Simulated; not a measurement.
Coupled-cluster diagnostics for WSMe4 (C₄H₁₂SW).

Geometry of the singlet (PBE0-D4/def2-SVP):

```xyz
18

W     0.1740    0.5766   -0.2977
S     0.7262    2.4071   -1.2415
C     1.5644    0.0236    1.2318
H     2.5717   -0.0791    0.7975
H     1.2821   -0.9275    1.7115
H     1.6109    0.8126    1.9992
C     1.0364   -1.1153   -1.2833
H     0.7422   -2.0604   -0.7986
H     2.1351   -1.0344   -1.2744
H     0.7121   -1.1361   -2.3361
C    -1.6268   -0.2299   -1.1251
H    -1.4923   -0.4172   -2.2023
H    -2.4457    0.4987   -1.0130
H    -1.9144   -1.1717   -0.6302
C    -1.0986    0.9085    1.3901
H    -2.0150    1.4299    1.0707
H    -0.5855    1.5533    2.1214
H    -1.3770   -0.0387    1.8800
```

In the def2 sets W takes a core potential; there is no spin–orbit coupling. Correlated methods freeze 9 core orbitals; core or outer-core shells of W are correlated, in sets that lack core-valence functions.

(1) Estimate the CCSD(T) correlation energy, the shares of MP2 and (T), T1 and the reference's ⟨S²⟩ for: charge 0, singlet, own geometry in def2-SVP; and the rough time on 4 threads of INTEL XEON PLATINUM 8581C on a shared host.

Answers

(1) 
| state | basis | correlation (eV) | MP2 share (%) | (T) share (%) | T1 | ⟨S²⟩ (pure) | wall time |
| --- | --- | --- | --- | --- | --- | --- | --- |
| charge 0, singlet, own geometry | def2-SVP | -32.531 | 93.0 | 4.2 | 0.016 | 0.00 (0.00) | 37 s |
Customary marks for T1 are 0.02 (closed shells), 0.045 (open shells) and about 0.05 (3d metals). T1 stays under 0.02 throughout.

Hardware: 4 threads of Intel Xeon Platinum 8581C. The machine was shared with other jobs. The program was a development build.
